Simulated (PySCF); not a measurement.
Cu(NH3)Ph, C6H8CuN (singlet state).
Bonds: Cu1–N2, Cu1–C6, C6–C7, C6–C11, C7–C8, C8–C9, C9–C10, C10–C11. Hydrogens: H3, H4, H5 on N2; H12 on C7; H13 on C8; H14 on C9; H15 on C10; H16 on C11.

Computed by this run: PySCF, PBE0-D3(BJ)/def2-SVP geometry optimisation, gas phase; density fitting, grid level 1; the optimiser is geomeTRIC in internal coordinates, started from a GFN2-xTB structure with every atom displaced at random (about 0.03 Å).

At the end of the run (lengths in Å): C8–H13 1.094, C8–C9 1.394, Cu1–C6 1.889, C6–C7 1.409, C6–C11 1.409, Cu1–N2 1.973, C9–C10 1.394, C7–C8–C9 120.1°, C8–C9–C10 119.1°, N2–Cu1–C6 179.8°, C6–C7–C8 122.4°, Cu1–C6–C7–C8 180°, Cu1–C6–C11–C10 180°, C6–C7–C8–C9 0°, H16–C11–C6–Cu1 0°, H12–C7–C6–Cu1 0°.

Task: These geometries were met on the way; a selection of coordinates is given. Order them by energy above the end point, lowest first.
A. C8–H13 1.081, C8–C9 1.404, Cu1–C6 1.882, C6–C7 1.410, C6–C11 1.415, Cu1–N2 1.976, C9–C10 1.403, C7–C8–C9 117.0°, C8–C9–C10 121.5°, N2–Cu1–C6 178.2°, C6–C7–C8 124.5°, Cu1–C6–C7–C8 -178°, Cu1–C6–C11–C10 179°, C6–C7–C8–C9 0°, H16–C11–C6–Cu1 -1°, H12–C7–C6–Cu1 1°
B. C8–H13 1.096, C8–C9 1.392, Cu1–C6 1.889, C6–C7 1.408, C6–C11 1.410, Cu1–N2 1.974, C9–C10 1.393, C7–C8–C9 120.0°, C8–C9–C10 119.2°, N2–Cu1–C6 178.8°, C6–C7–C8 122.1°, Cu1–C6–C7–C8 -179°, Cu1–C6–C11–C10 179°, C6–C7–C8–C9 0°, H16–C11–C6–Cu1 -1°, H12–C7–C6–Cu1 1°
C. C8–H13 1.086, C8–C9 1.385, Cu1–C6 1.912, C6–C7 1.406, C6–C11 1.416, Cu1–N2 1.963, C9–C10 1.403, C7–C8–C9 125.2°, C8–C9–C10 115.4°, N2–Cu1–C6 176.1°, C6–C7–C8 117.8°, Cu1–C6–C7–C8 -178°, Cu1–C6–C11–C10 178°, C6–C7–C8–C9 1°, H16–C11–C6–Cu1 -3°, H12–C7–C6–Cu1 3°
D. C8–H13 1.204, C8–C9 1.301, Cu1–C6 1.971, C6–C7 1.371, C6–C11 1.375, Cu1–N2 1.943, C9–C10 1.365, C7–C8–C9 119.5°, C8–C9–C10 121.2°, N2–Cu1–C6 173.7°, C6–C7–C8 123.2°, Cu1–C6–C7–C8 -178°, Cu1–C6–C11–C10 177°, C6–C7–C8–C9 2°, H16–C11–C6–Cu1 -7°, H12–C7–C6–Cu1 5°
E. C8–H13 1.064, C8–C9 1.416, Cu1–C6 1.879, C6–C7 1.417, C6–C11 1.422, Cu1–N2 1.977, C9–C10 1.413, C7–C8–C9 111.2°, C8–C9–C10 126.7°, N2–Cu1–C6 178.0°, C6–C7–C8 127.7°, Cu1–C6–C7–C8 -178°, Cu1–C6–C11–C10 179°, C6–C7–C8–C9 0°, H16–C11–C6–Cu1 -1°, H12–C7–C6–Cu1 1°

Result: B (0.004 eV), A (0.040 eV), C (0.127 eV), E (0.270 eV), D (0.709 eV).

| step | E above end (eV) | rms distance from the end, all atoms (Å) | largest force (eV/Å) | rms shift of all bonds from the end (Å) |
| --- | --- | --- | --- | --- |
| 4 | 0.004 | 0.018 | 0.249 | 0.001 |
| 3 | 0.040 | 0.018 | 1.681 | 0.006 |
| 1 | 0.127 | 0.049 | 1.527 | 0.008 |
| 2 | 0.270 | 0.048 | 4.138 | 0.012 |
| 0 | 0.709 | 0.056 | 7.213 | 0.046 |

Rows stand in the order of the answer.

Timing: the PBE0-D3(BJ)/def2-SVP geometry optimisation behind this (16 atoms in its input) needed 97 s of wall time on one thread of Intel Xeon 6975P-C, with a peak memory of 0.72 GiB. The host was shared, so the time is rough.
